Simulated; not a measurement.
A set of 12 reactions (isomerisation), with CCSD(T)/CBS values in kJ/mol:

```csv
reaction,ΔE
`C=C1NCO1` → `C=C(O)C=N`,-98.7
`CC1=C(O)C1` → `C=C=COC`,-22.6
`C=C1NCO1` → `CC1=NCO1`,-52.5
`NCc1ccccc1` → `Cc1cccnc1C`,-14.2
`CC1=NCCO1` → `C=C(C=N)OC`,125.5
`CN1[SiH2]C1O` → `N[Si]1(O)CC1`,-280.3
`NCc1ccccc1` → `Cc1ccccc1N`,-30.7
`NCc1ccccc1` → `N#CC1=CCCCC1`,37.1
`C[SiH](O)C=O` → `[SiH3]OC1CO1`,164.8
`C=C1NCO1` → `COC1=NC1`,55.8
`CN[C](O)(F)[GaH2]` → `CC(F)[O][GaH][NH2]`,-245.2
`CC1=NCCO1` → `COCCC#N`,61.6
```

Isolated molecules relaxed with PBE0-D4/def2-TZVP; ΔE leaves out vibrations. CCSD(T)/CBS is the MP2 limit (def2-TZVPP, def2-QZVPP) plus CCSD(T) − MP2 in def2-TZVPP, frozen cores. DFT in def2-TZVPP. B3LYP here is the variant with VWN-RPA as its local correlation; programs differ in this. For Ga outer-core shells are correlated without core-valence functions, which leaves a few kJ/mol of doubt a bond. Scalar relativity is left out up to krypton. Each species was taken in one conformer, which may not be the lowest.

Task: Give the mean, mean absolute and largest difference (level minus CCSD(T)/CBS, kJ/mol) for: PBE-D4, r2SCAN-D4, ωB97X-V, ωB97M-V, B2PLYP, r2SCAN, B3LYP, MP2/def2-TZVPP, SCS-MP2/def2-TZVPP, CCSD/def2-TZVPP, CCSD(T)/def2-TZVPP, HF/def2-QZVPP, MP2/def2-QZVPP, HF/CBS(def2). (Estimate.)

Result: Computed: 
| level | mean | mean absolute | largest |
| --- | --- | --- | --- |
| PBE-D4 | 8.4 | 13.0 | 31.1 |
| r2SCAN-D4 | 3.7 | 8.3 | 20.0 |
| ωB97X-V | 5.0 | 10.3 | 22.7 |
| ωB97M-V | 3.8 | 5.9 | 13.7 |
| B2PLYP | -1.0 | 3.8 | 7.2 |
| r2SCAN | 3.7 | 8.2 | 19.8 |
| B3LYP | 1.1 | 7.0 | 16.3 |
| MP2/def2-TZVPP | -1.1 | 6.8 | 17.0 |
| SCS-MP2/def2-TZVPP | -4.0 | 6.9 | -16.4 |
| CCSD/def2-TZVPP | -1.8 | 3.8 | -17.1 |
| CCSD(T)/def2-TZVPP | -1.9 | 3.4 | -10.4 |
| HF/def2-QZVPP | -2.8 | 7.6 | -16.8 |
| MP2/def2-QZVPP | -0.1 | 6.8 | 18.0 |
| HF/CBS(def2) | -2.8 | 7.6 | -16.7 |

The largest T1 diagnostic in the set is 0.014, for `CC1=NCO1` (customary mark 0.02).

CCSD(T)/CBS is a level of theory with its own doubt, and the functionals carry their triple-zeta basis error, so these figures describe this set and don't rank the functionals.

Wall times of runs on species here (10 to 17 atoms): PBE-D4/def2-TZVPP single point (19 runs), 1.5 to 8 s each on 2 to 4 threads, plus one NVIDIA H100 GPU for 6 of the runs; wB97X-V/def2-TZVPP single point (19 runs), 3.3 to 13 s each on 2 to 4 threads, plus one NVIDIA H100 GPU for 6 of the runs; MP2/def2-QZVPP single point (19 runs), 5.5 to 40 s each on 2 to 4 threads, plus one NVIDIA H100 GPU for 6 of the runs; PBE0-D4/def2-TZVP vibrational analysis (10 runs), 1.8 to 3.8 min each on 2 to 4 threads, plus one NVIDIA H100 GPU for 2 of the runs. They ran on various AMD EPYC, Arm Neoverse and Intel Xeon processors (where recorded). Some hosts and some GPUs were shared with other jobs. The program was a development build.
